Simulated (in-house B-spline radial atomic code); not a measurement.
A calculation on Es III (Es2+): its settings, and results tabulated from the run. Level of theory: Dirac-Hartree-Fock, average of configuration, Fermi nucleus of rms radius 5.85048 fm, inside a hard spherical wall at 1.84 bohr; calculated with an all-electron radial atomic-structure program (B-spline basis).

Command:
```bash
python run_scf.py task.json out
```
Settings (nuclear radius in fm, mass in u):
```
Z                99
configuration    [Xe] 4f14 5d9 5f12 6s2 6p6
hamiltonian      dirac
method           hf
spin_polarised   False
nucleus          fermi
rms_radius       5.85048
atomic_mass      252.08298
speed_of_light   137.035999084
wall_radius      1.84
```

Output (hartree, bohr):
```
 radial grid: 57 intervals, B-splines of order 8, outer radius 1.84 bohr

 iter        energy (Eh)    residual
    1      -33924.166239    2.37e+00
    2      -33927.576657    3.26e-01
    3      -33929.038860    6.75e-02
    4      -33929.074739    2.49e-02
    5      -33929.075696    5.82e-03
    6      -33929.076041    2.04e-03
    7      -33929.076094    1.01e-04
    8      -33929.076095    5.25e-06
    9      -33929.076095    8.95e-07

 total energy                    -33929.07609
 kinetic                           43442.0956
 electron-nucleus                 -89556.1840
 electron-electron                 12185.0124

 first-order corrections (not in the total)
   Gaunt                            55.1477
   retardation                      -5.7613
   frequency dependence             -1.4391
   self-energy                      47.0065
   Uehling                         -13.2129
   Wichmann-Kroll                    0.7601

 orbital      occ     eigenvalue          <r>       <r^2>       <1/r>     <1/r^2>     <1/r^3>       r_max    small
 1s1/2      2.000     -5123.0442    0.0122014 0.000211478     140.528     57479.4           -    0.007067  1.51e-01
 2s1/2      2.000      -990.1800    0.0502982  0.00307353     36.1684      9800.8           -     0.04323  3.63e-02
 2p1/2      2.000      -956.3680    0.0403103  0.00208316     36.1458     3218.96           -     0.03019  3.65e-02
 2p3/2      4.000      -752.2526    0.0515048  0.00323701     24.8116     848.174     46183.8     0.04003  2.98e-02
 3s1/2      2.000      -257.4083     0.131384   0.0199332     13.0421     2348.05           -      0.1225  1.26e-02
 3p1/2      2.000      -241.9491     0.122955   0.0177858     12.9488     806.234           -       0.113  1.26e-02
 3p3/2      4.000      -193.5975     0.142917   0.0237909     9.95029     216.502     11867.9      0.1322  1.06e-02
 3d3/2      4.000      -169.6785     0.122894   0.0177365     9.83198     122.307     2116.82      0.1012  1.05e-02
 3d5/2      6.000      -160.3821     0.128663   0.0193139     9.27546     105.917     1558.18      0.1063  1.00e-02
 4s1/2      2.000       -68.5537     0.283907   0.0911334      5.5781     652.315           -       0.272  4.67e-03
 4p1/2      2.000       -61.3651     0.281224    0.090157     5.46825     222.598           -      0.2674  4.57e-03
 4p3/2      4.000       -48.1844     0.318456    0.115266     4.47065     61.5778     3272.42      0.3034  3.87e-03
 4d3/2      4.000       -36.8494     0.313241    0.113078      4.2835     33.5381     556.131      0.2907  3.63e-03
 4d5/2      6.000       -34.4867     0.324218    0.120913     4.08773      29.126     397.702      0.3009  3.46e-03
 5s1/2      2.000       -14.9430     0.586419    0.384729     2.47861     170.813           -      0.5577  1.54e-03
 5p1/2      2.000       -11.9246     0.607231    0.414605     2.36068      55.715           -      0.5704  1.43e-03
 5p3/2      4.000        -8.6819     0.688741    0.532555     1.98194     15.4578     777.086      0.6432  1.17e-03
 4f5/2      6.000       -19.5734      0.30797    0.110315      3.8367     17.7505      101.84      0.2522  3.10e-03
 4f7/2      8.000       -18.9328     0.313237    0.113969     3.76335     17.0031     94.4032      0.2566  3.03e-03
 5d3/2      3.600        -4.2988     0.760982    0.653937      1.7474     7.40174       110.2      0.6893  9.40e-04
 5d5/2      5.400        -3.8246     0.786993    0.697583     1.67321     6.40616     77.1834      0.7139  8.82e-04
 5f5/2      5.143         1.1383     0.931354    0.966573     1.33684     2.94437     13.1821      0.8549  5.92e-04
 5f7/2      6.857         1.2146     0.941184    0.985162     1.31808     2.83408     12.1972      0.8701  5.79e-04
 6s1/2      2.000        -1.0056      1.09933     1.31333      1.2265     49.1486           -       1.141  5.54e-04
 6p1/2      2.000         0.2950      1.11865     1.36307     1.21224     17.7147           -       1.184  5.68e-04
 6p3/2      4.000         1.4669      1.15013     1.44866     1.17403      6.5299     322.177       1.265  6.09e-04
```

Run time, properties included: 0.9 s on 1 thread of Arm Neoverse V2, on a shared host.

For the Dirac Hamiltonian the kinetic term is c α·p + (β - 1)c².
